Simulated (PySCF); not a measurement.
Identify the unknown among the candidates.

* Triplet: lowest triplet excitation (Tamm–Dancoff): 4.00 eV [TDA CAM-B3LYP/def2-SVPD]
* UV, first state: lowest singlet excitation: 5.18 eV (240 nm, f = 0.004) [TDDFT CAM-B3LYP/def2-SVPD]
* UV, strongest line: among the 8 lowest singlet transitions: S4 at 5.38 eV (231 nm, f = 0.226) [TDDFT CAM-B3LYP/def2-SVPD]
* Rotational structure: rotational constants A, B, C: 4.451, 1.172, 0.933 GHz [GFN2-xTB]
* Dipole: 2.85 D [CAM-B3LYP/def2-SVPD]
* Polarisability: 96.4 au [CAM-B3LYP/def2-SVPD]

Electronic properties: PySCF, gas phase, density fitting. Levels stand in brackets. The structure is a single GFN2-xTB conformer in the gas phase; no vibrational or solvent corrections.

Question: Which candidate is it?
A. `CSc1ccncc1`
B. `N#CC1(S)CC=CC1`
C. `CNC(=S)C#CC1=CC1`
D. `C=Nc1ccccc1S`

Answer: A. It is `CSc1ccncc1`. Numbering: `[CH3:1][S:2][c:3]1[cH:4][cH:5][n:6][cH:7][cH:8]1`. Its formula, C6H7NS, gives 4 degrees of unsaturation: 1 ring and 3 π bonds in the structure found (Kekulé form). The optimised geometry has point group Cs and is an asymmetric top.

The others, at the same levels:
- `N#CC1(S)CC=CC1` fails: its computed lowest triplet excitation (Tamm–Dancoff) is 4.44 eV (against 4.00 eV), strongest line among the 8 lowest singlet transitions is S4 at 7.21 eV (172 nm, f = 0.129) (against S4 at 5.38 eV) and static isotropic polarisability is 88.2 au (against 96.4 au).
- `C=Nc1ccccc1S` fails: its computed lowest singlet excitation is 3.93 eV (315 nm, f = 0.068) (against 5.18 eV), lowest triplet excitation (Tamm–Dancoff) is 3.10 eV (against 4.00 eV) and strongest line among the 8 lowest singlet transitions is S5 at 5.62 eV (221 nm, f = 0.369) (against S4 at 5.38 eV).
- `CNC(=S)C#CC1=CC1` fails: its computed lowest singlet excitation is 2.74 eV (452 nm, f = 0.003) (against 5.18 eV), lowest triplet excitation (Tamm–Dancoff) is 2.41 eV (against 4.00 eV) and strongest line among the 8 lowest singlet transitions is S8 at 5.87 eV (211 nm, f = 0.348) (against S4 at 5.38 eV).

Each candidate is one conformer, not necessarily the lowest. The conformers computed, where there is a choice (atom-mapped SMILES and torsion angles):
- `[CH3:1][S:2][c:3]1[cH:4][cH:5][n:6][cH:7][cH:8]1`: C1–S2–C3–C4 179°
- `[CH2:1]=[N:2][c:3]1[cH:4][cH:5][cH:6][cH:7][c:8]1[SH:9]`: C1–N2–C3–C4 -33°, H–S9–C8–C7 -173°
- `[CH3:1][NH:2][C:3](=[S:4])[C:5]#[C:6][C:7]1=[CH:8][CH2:9]1`: C1–N2–C3–S4 178°

The conformers of `N#CC1(S)CC=CC1` aren't listed.

Cost: 4 timed runs behind this (TDDFT CAM-B3LYP/def2-SVPD; inputs of 15 to 16 atoms) took 53 to 85 s of wall time each, on one thread of Arm Neoverse V1 (where recorded). Some hosts were shared, so the times are rough.
